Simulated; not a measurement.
Reactions of CH8FNO2Si2, SMILES `C[SiH](O)N[SiH](O)F`.

Calculated with an electronic-structure code (gas phase, PBE0-D4/def2-TZVP geometries, no zero-point term in ΔE). CCSD(T)/CBS is the MP2 limit (def2-TZVPP, def2-QZVPP) plus CCSD(T) − MP2 in def2-TZVPP, frozen cores. This one scheme is used for every species. Functionals use def2-TZVPP. B3LYP here is the variant with VWN-RPA as its local correlation; programs differ in this. One conformer a species, not always the lowest.

| reaction | B3LYP-D4 (kJ/mol) | ωB97M-V (kJ/mol) |
| --- | --- | --- |
| `C[Si@H](O)N[Si@@H](O)F` + `O[SiH](O)F` → `C[Si@H](O)O[Si@@H](O)F` + `N[SiH](O)F` | -58 | -56 |
| `C[Si@H](O)N[Si@@H](O)F` + `C[SiH](O)O` → `C[Si@H](O)O[Si@@H](O)F` + `C[SiH](N)O` | -54 | -52 |
| `C[Si@H](O)N[Si@@H](O)F` → `C[SiH](F)N[SiH](O)O` | 2 | 2 |
| `C[Si@H](O)N[Si@@H](O)F` + `CBO` → `CBO[SiH](O)F` + `C[SiH](N)O` | -21 | -19 |
| `C[Si@H](O)N[Si@@H](O)F` + silanol → `C[SiH](O)O[SiH3]` + `N[SiH](O)F` | -54 | -50 |
| `C[Si@H](O)N[Si@@H](O)F` + `OB[SiH3]` → `COB[SiH3]` + `O[SiH2]N[SiH](O)F` | 97 | 106 |
| `C[Si@H](O)N[Si@@H](O)F` + H–F → `O[Si@@H](F)N[Si@@H](O)F` + CH₄ | -163 | -160 |
| `C[Si@H](O)N[Si@@H](O)F` + H₂O → `O[SiH](O)F` + `C[SiH](N)O` | -28 | -29 |

Q: Give the CCSD(T)/CBS values in the same order. (Estimate.)

A: the program gave: -56, -53, 2, -22, -53, 103, -157, -27 kJ/mol.

Largest T1 diagnostic: 0.014, for `OB[SiH3]`.

Wall-clock times of runs on species here (2 to 15 atoms): PBE0-D4/def2-TZVPP single point (18 runs), 0.15 to 14 s each on 2 to 4 threads, plus one NVIDIA H100 GPU for 6 of the runs; PBE0-D4/def2-TZVP vibrational analysis (11 runs), 0.8 s to 2.5 min each on 2 threads. They ran on various AMD EPYC, Arm Neoverse and Intel Xeon processors (where recorded). Some hosts and some GPUs were shared with other jobs. The program was a development build.
